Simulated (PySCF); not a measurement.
## Low-lying terms of At⁷⁺ (astatine, charge +7)

Ground state [Xe] 4f14 5d10, ¹S. All numbers are calculated (PySCF 2.14, a scalar-relativistic core potential, in aug-cc-pVDZ-PP with two added diffuse shells each of s, p, d type with ECP60MDF (7s6p5d, 50 functions)). Vertical excitation energies in eV without spin-orbit coupling; excited terms of each kind are numbered among those the solver found. Frozen: 5s2 5p6.

| term | leading excitation | EOM-EE-CCSD |
| --- | --- | --- |
| 1 3D | 5d → s | 31.919 |
| 1 1D | 5d → s | 33.085 |
| 1 3P° | 5d → p | 50.107 |
| 1 3F° | 5d → p | 50.865 |
| 1 1F° | 5d → p | 51.376 |
| 1 1D° | 5d → p | 52.107 |
| 1 3D° | 5d → p | 52.136 |
| 1 1P° | 5d → p | 52.225 |
| 1 3S | 5d → d | 72.182 |
| 1 3G | 5d → d | 73.188 |
| 1 1G | 5d → d | 73.417 |

The spin-orbit splitting of the hole, absent here, rivals or exceeds the spacing of these terms, so the LS terms are model states.

The solver can miss terms.

The PySCF run behind this took 25 s (wall time) on one thread of Arm Neoverse V2. The host was shared, so the time is rough.
